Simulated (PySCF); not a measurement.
Isomers of C8H14.

All values: PBE0/pcSseg-1 (PySCF) at GFN2-xTB geometries, gas phase, one conformer each.

Question: Rank by the lowest IAO charge on any atom, lowest value first.
A. `[CH3:1][CH2:2][C@H:3]1[CH:4]=[C:5]([CH3:6])[CH2:7][CH2:8]1` with C1–C2–C3–C4 72°, C2–C3–C4–C5 134°, C4–C5–C7–C8 -13°, C5–C7–C8–C3 19°, C2–C3–C8–C7 -142°
B. `[CH2:1]=[CH:2][CH2:3][CH2:4][CH:5]1[CH2:6][CH2:7][CH2:8]1` with C1–C2–C3–C4 -116°, C2–C3–C4–C5 -179°, C3–C4–C5–C6 -72°, C4–C5–C6–C7 -131°, C5–C6–C7–C8 12°, C6–C7–C8–C5 -12°, C4–C5–C8–C7 132°
C. `C1CC2CCC1CC2` (bicyclo[2.2.2]octane)

Answer: A (-0.427 e), B (-0.329 e), C (-0.266 e).

Question: Rank by LUMO energy, lowest first.
A. `[CH2:1]=[C:2]([CH2:3][CH2:4][CH3:5])[CH:6]1[CH2:7][CH2:8]1` with C1–C2–C3–C4 114°, C2–C3–C4–C5 -178°, C1–C2–C6–C7 42°
B. `[CH3:1][CH2:2][C@@H:3]1[CH2:4][CH2:5][C@H:6]2[CH2:7][C@@H:8]12` with C1–C2–C3–C4 -171°, C2–C3–C4–C5 -152°, C3–C4–C5–C6 29°, C4–C5–C6–C7 -83°, C5–C6–C7–C8 96°
C. `[CH3:1][CH:2]([CH3:3])[CH:4]1[CH2:5][CH:6]=[CH:7][CH2:8]1` with C1–C2–C4–C5 -59°, C2–C4–C5–C6 -144°, C4–C5–C6–C7 13°, C6–C7–C8–C4 -13°, C2–C4–C8–C7 144°
D. `C1C[C@H]2C[C@@H]1CCC2`
E. `C12CCC(CC1)CC2` (bicyclo[2.2.2]octane)
F. `[CH2:1]=[C:2]=[C:3]([CH2:4][CH3:5])[CH2:6][CH2:7][CH3:8]` with C2–C3–C4–C5 -7°, C2–C3–C6–C7 -8°, C3–C6–C7–C8 180°

Answer: A (0.47 eV), F (0.60 eV), C (0.73 eV), E (1.08 eV), D (1.25 eV), B (1.57 eV).

Question: Rank by the lowest Hirshfeld charge on any atom, highest value first.
A. `[CH2:1]=[C:2]1[CH2:3][CH2:4][CH2:5][C@H:6]([CH3:7])[CH2:8]1` with C1–C2–C3–C4 122°, C2–C3–C4–C5 56°, C3–C4–C5–C6 -58°, C4–C5–C6–C7 180°
B. `C1C[C@@H]2CC[C@H](C1)C2`
C. `[CH2:1]=[CH:2][CH2:3][CH2:4][CH:5]1[CH2:6][CH2:7][CH2:8]1` with C1–C2–C3–C4 -116°, C2–C3–C4–C5 -179°, C3–C4–C5–C6 -72°, C4–C5–C6–C7 -131°, C5–C6–C7–C8 12°, C6–C7–C8–C5 -12°, C4–C5–C8–C7 132°

Answer: B (-0.076 e), C (-0.112 e), A (-0.123 e).

All values together:

```tsv
SMILES	μ (D)	HOMO (eV)	LUMO (eV)	lowest IAO charge (e)	highest IAO charge (e)	lowest Hirshfeld charge (e)	highest Hirshfeld charge (e)
C=C(CCC)C1CC1	0.47	-7.05	0.47	-0.416 (C)	+0.149 (H)	-0.117 (C)	+0.046 (H)
C=C1CCC[C@H](C)C1	0.60	-6.99	0.58	-0.417 (C)	+0.141 (H)	-0.123 (C)	+0.041 (H)
CC[C@H]1C=C(C)CC1	0.29	-6.60	0.79	-0.427 (C)	+0.148 (H)	-0.119 (C)	+0.045 (H)
C=C=C(C)CCCC	0.65	-6.82	0.69	-0.416 (C)	+0.164 (H)	-0.126 (C)	+0.050 (H)
C1C[C@@H]2CC[C@H](C1)C2	0.02	-8.20	1.25	-0.271 (C)	+0.134 (H)	-0.076 (C)	+0.037 (H)
C1CC2CCC1CC2	0.00	-7.93	1.08	-0.266 (C)	+0.130 (H)	-0.071 (C)	+0.036 (H)
CC1=C[C@@H](C)CCC1	0.31	-6.66	0.72	-0.421 (C)	+0.144 (H)	-0.119 (C)	+0.043 (H)
C#CCC[C@H](C)CC	0.66	-7.66	1.15	-0.419 (C)	+0.198 (H)	-0.129 (C)	+0.087 (H)
C=C=C(CC)CCC	0.45	-6.90	0.60	-0.416 (C)	+0.163 (H)	-0.121 (C)	+0.052 (H)
CC[C@@H]1CC[C@H]2C[C@@H]12	0.19	-7.58	1.57	-0.416 (C)	+0.147 (H)	-0.118 (C)	+0.044 (H)
C=CCCC1CCC1	0.43	-7.32	0.55	-0.329 (C)	+0.148 (H)	-0.112 (C)	+0.043 (H)
CC(C)C1CC=CC1	0.22	-6.88	0.73	-0.417 (C)	+0.146 (H)	-0.119 (C)	+0.045 (H)
```

Conformers: `[CH2:1]=[C:2]([CH2:3][CH2:4][CH3:5])[CH:6]1[CH2:7][CH2:8]1` with C1–C2–C3–C4 114°, C2–C3–C4–C5 -178°, C1–C2–C6–C7 42°; `[CH2:1]=[C:2]1[CH2:3][CH2:4][CH2:5][C@H:6]([CH3:7])[CH2:8]1` with C1–C2–C3–C4 122°, C2–C3–C4–C5 56°, C3–C4–C5–C6 -58°, C4–C5–C6–C7 180°; `[CH3:1][CH2:2][C@H:3]1[CH:4]=[C:5]([CH3:6])[CH2:7][CH2:8]1` with C1–C2–C3–C4 72°, C2–C3–C4–C5 134°, C4–C5–C7–C8 -13°, C5–C7–C8–C3 19°, C2–C3–C8–C7 -142°; `[CH2:1]=[C:2]=[C:3]([CH3:4])[CH2:5][CH2:6][CH2:7][CH3:8]` with C2–C3–C5–C6 -96°, C3–C5–C6–C7 180°, C5–C6–C7–C8 180°; `[CH3:1][C:2]1=[CH:3][C@@H:4]([CH3:5])[CH2:6][CH2:7][CH2:8]1` with C2–C3–C4–C5 -138°, C3–C4–C6–C7 46°, C4–C6–C7–C8 -64°, C6–C7–C8–C2 48°; `[CH:1]#[C:2][CH2:3][CH2:4][C@H:5]([CH3:6])[CH2:7][CH3:8]` with C2–C3–C4–C5 -58°, C3–C4–C5–C6 -66°, C4–C5–C7–C8 -171°; `[CH2:1]=[C:2]=[C:3]([CH2:4][CH3:5])[CH2:6][CH2:7][CH3:8]` with C2–C3–C4–C5 -7°, C2–C3–C6–C7 -8°, C3–C6–C7–C8 180°; `[CH3:1][CH2:2][C@@H:3]1[CH2:4][CH2:5][C@H:6]2[CH2:7][C@@H:8]12` with C1–C2–C3–C4 -171°, C2–C3–C4–C5 -152°, C3–C4–C5–C6 29°, C4–C5–C6–C7 -83°, C5–C6–C7–C8 96°; `[CH2:1]=[CH:2][CH2:3][CH2:4][CH:5]1[CH2:6][CH2:7][CH2:8]1` with C1–C2–C3–C4 -116°, C2–C3–C4–C5 -179°, C3–C4–C5–C6 -72°, C4–C5–C6–C7 -131°, C5–C6–C7–C8 12°, C6–C7–C8–C5 -12°, C4–C5–C8–C7 132°; `[CH3:1][CH:2]([CH3:3])[CH:4]1[CH2:5][CH:6]=[CH:7][CH2:8]1` with C1–C2–C4–C5 -59°, C2–C4–C5–C6 -144°, C4–C5–C6–C7 13°, C6–C7–C8–C4 -13°, C2–C4–C8–C7 144°.

Timing: 12 timed runs behind this (PBE0/pcSseg-1 NMR shielding; inputs of 22 atoms) took 20 s to 1.7 min of wall time each (median 35 s), on one thread of various Arm Neoverse and Intel Xeon processors (where recorded). Some hosts were shared, so the times are rough.
